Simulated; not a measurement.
Input:

Input:
```yaml
crystal:
  periodic: [false, false, false]
  atoms:
    - {symbol: P, position_ang: [0.03250720, -0.05666463, 0.05072503]}
    - {symbol: H, position_ang: [0.00392946, -0.00963856, -1.35582486]}
    - {symbol: H, position_ang: [1.39733700, 0.61532213, 0.12299923]}
    - {symbol: H, position_ang: [-0.65116604, 1.13786303, 0.34586113]}
    - {symbol: H, position_ang: [-1.23770843, -0.89357720, 0.12608909]}
basis:
  gaussian:
    orbitals: def2-TZVPD
hamiltonian:
  xc: {name: B3LYP}
magnetization: {spin_polarized: true, initial_magnetization: 1}
output: {forces: true}
```

### Question
Predict the final energy.

### Answer
-343.69786 Eh (B3LYP/def2-TZVPD). The basis has 79 functions.
